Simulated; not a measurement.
Results of a calculation; reference values are marked as such.
All-electron atom: Np4+ in [Rn] 5f2 7p1 (not the ground configuration). Level of theory: Dirac Kohn-Sham, LDA (Slater exchange, VWN5 correlation), spin-unpolarised, spherical densities, finite nucleus; open shells fill j = l - 1/2 first; Fermi nuclear charge, rms radius 5.7436 fm (a radial shooting solver on a logarithmic mesh with Libxc functionals).

Unscreened Slater integrals over Kohn-Sham orbitals (cm^-1). Large and small components are both included. Empty in this configuration: 5f7/2.

integral,value
"F0(7p1/2,7p1/2)",60572
"F0(7p1/2,5f5/2)",76321
"G2(7p1/2,5f5/2)",5135.7
"F0(7p1/2,6p3/2)",72812
"G2(7p1/2,6p3/2)",6710.2
"F0(7p1/2,6p1/2)",74136
"G0(7p1/2,6p1/2)",4202.6
"F0(7p1/2,5f7/2)",76163
"G4(7p1/2,5f7/2)",4891.4
"F0(5f5/2,5f5/2)",163350
"F2(5f5/2,5f5/2)",82509
"F4(5f5/2,5f5/2)",54172
"F0(5f5/2,6p3/2)",130170
"F2(5f5/2,6p3/2)",58197
"G2(5f5/2,6p3/2)",36411
"G4(5f5/2,6p3/2)",27558
"F0(5f5/2,6p1/2)",141280
"G2(5f5/2,6p1/2)",48805
"F0(5f5/2,5f7/2)",161850
"F2(5f5/2,5f7/2)",81732
"F4(5f5/2,5f7/2)",53646
"G2(5f5/2,5f7/2)",81639
"G4(5f5/2,5f7/2)",53596
"G6(5f5/2,5f7/2)",39427
"F0(6p3/2,6p3/2)",115270
"F2(6p3/2,6p3/2)",63488
"F0(6p3/2,6p1/2)",121480
"G2(6p3/2,6p1/2)",63049
"F0(6p3/2,5f7/2)",129520
"F2(6p3/2,5f7/2)",58598
"G2(6p3/2,5f7/2)",37591
"G4(6p3/2,5f7/2)",28304
"F0(6p1/2,6p1/2)",129430
"F0(6p1/2,5f7/2)",140430
"G4(6p1/2,5f7/2)",36514
"F0(5f7/2,5f7/2)",160390
"F2(5f7/2,5f7/2)",81016
"F4(5f7/2,5f7/2)",53172
"F6(5f7/2,5f7/2)",39111

The run behind this took 0.26 s of wall time on one thread of Arm Neoverse N1. The host was shared with other jobs.
